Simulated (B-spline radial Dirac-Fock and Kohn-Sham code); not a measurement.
What relativity does to the binding energies of Hs⁷³⁺

System: the Hs⁷³⁺ ion, [Ar] 3d10 4s2 4p5 (predicted ground configuration).

Both columns are ΔSCF binding energies of the configuration average from a B-spline atomic structure program: non-relativistic Hartree-Fock with a point nucleus, and Dirac-Fock with a finite nucleus and the Coulomb interaction alone, averaged over the two j levels with weights 2j+1.

```csv
shell,Hartree-Fock (eV),Dirac-Fock (eV),shift (eV),shift (%)
1s,145761.8,179380.0,+33618.15,+23.06
2s,30240.8,39946.7,+9705.88,+32.10
3s,11369.2,14090.3,+2721.19,+23.93
3d,10419.1,10481.4,+62.27,+0.60
4s,5779.9,6785.1,+1005.20,+17.39
4p,5613.6,6053.3,+439.72,+7.83
```

Relativity binds 1s, 2s, 3s, 3d, 4s, 4p more strongly, among those listed most of all 2s in relative terms.

Values without a named source are computed, but for edge energies of neutral atoms, which are taken from tables.
